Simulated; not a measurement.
Species: V1.5+. Configuration: [Ar] 3d(up 1.5, down 1.5) 4s(up 0.5, down 0) (fractional occupations, a model configuration). Calculated with a radial shooting solver on a logarithmic mesh with Libxc functionals: scalar-relativistic Kohn-Sham, SCAN, spin-polarised, spherical densities, finite nucleus; meta-GGA in the generalised Kohn-Sham scheme; Fermi nuclear charge, rms radius 3.6002 fm.

Normalised radial functions P(r) = r R(r), r in bohr:

r	3p up	3d up
0.004239	0.0025	0.0000
0.006324	0.0054	0.0000
0.009434	0.0113	0.0001
0.01407	0.0235	0.0002
0.021	0.0479	0.0007
0.03132	0.0939	0.0020
0.04673	0.1744	0.0059
0.06971	0.2973	0.0167
0.104	0.4465	0.0443
0.1551	0.5444	0.1071
0.2314	0.4424	0.2294
0.3453	0.0137	0.4232
0.5151	-0.6301	0.6550
0.7684	-1.0517	0.8175
1.146	-0.9097	0.7925
1.71	-0.4480	0.5958
2.531	-0.1195	0.3440
3.776	-0.0144	0.1345
5.633	-0.0006	0.0279
8.403	0.0000	0.0020

3p up: eigenvalue -57.424 eV, 1 radial node at r = 0.349 bohr, <r> = 1.02 bohr, 90 % of the charge inside 1.56 bohr. 3d up: eigenvalue -16.664 eV, 0 radial nodes, <r> = 1.37 bohr, 90 % of the charge inside 2.37 bohr.

Empty levels of this run are not shown, since the potential may be unsettled where no density lies.

Cost: the run behind this took 0.16 s of wall time on one thread (processor not recorded).
